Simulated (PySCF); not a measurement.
B-trichloroborazine (B3Cl3H3N3), SMILES ClB1NB(Cl)NB(Cl)N1. Atoms are numbered in the order given.

```xyz
12

Cl     1.7436     2.7037     0.0000
B      0.7776     1.2057     0.0000
N     -0.6462     1.2584     0.0000
B     -1.4330     0.0705     0.0000
Cl    -3.2133     0.1582     0.0000
N     -0.7667    -1.1888     0.0000
B      0.6554    -1.2763     0.0000
Cl     1.4697    -2.8619     0.0000
N      1.4129    -0.0695     0.0000
H     -1.1092     2.1600     0.0000
H     -1.3160    -2.0406     0.0000
H      2.4252    -0.1194     0.0000
```

Geometry: B3LYP-D3(BJ)/def2-SVP.

Method: PBE0/def2-SVP in PySCF.

ESP charges are fitted to the potential on shells at 1.4 to 2.0 van der Waals radii. Atomic charges (e):

```
atom  Mulliken  IAO  Löwdin  ESP fit  meta-Löwdin
----  --------  ---  ------  -------  -----------
Cl1      -0.15    ?    0.14    -0.15        -0.13
B2        0.03    ?   -0.29     0.14         0.23
N3       -0.04    ?    0.04    -0.24        -0.34
B4        0.03    ?   -0.29     0.12         0.23
Cl5      -0.15    ?    0.14    -0.15        -0.13
N6       -0.04    ?    0.04    -0.20        -0.34
B7        0.03    ?   -0.29     0.13         0.23
Cl8      -0.15    ?    0.14    -0.15        -0.13
N9       -0.04    ?    0.04    -0.23        -0.34
H10       0.16    ?    0.11     0.25         0.25
H11       0.16    ?    0.11     0.24         0.25
H12       0.16    ?    0.11     0.25         0.25
```

### Question
Fill in the missing entries. (The exact figures need the calculation; the answer reports its results.)

### Answer

- Cl1, IAO: -0.12
- B2, IAO: 0.30
- N3, IAO: -0.47
- B4, IAO: 0.30
- Cl5, IAO: -0.12
- N6, IAO: -0.47
- B7, IAO: 0.30
- Cl8, IAO: -0.12
- N9, IAO: -0.47
- H10, IAO: 0.29
- H11, IAO: 0.29
- H12, IAO: 0.29

### Question
Give the Mayer and Wiberg (Löwdin basis) orders of the bonds. (The exact figures need the calculation; the answer reports its results.)

### Answer

```tsv
bond	Mayer	Wiberg
Cl1–B2	1.23	1.53
B2–N3	1.27	1.31
N3–B4	1.27	1.31
B4–Cl5	1.23	1.53
B4–N6	1.27	1.31
N6–B7	1.27	1.31
B7–Cl8	1.23	1.53
B2–N9	1.27	1.31
B7–N9	1.27	1.31
N3–H10	0.91	0.95
N6–H11	0.91	0.95
N9–H12	0.91	0.95
```
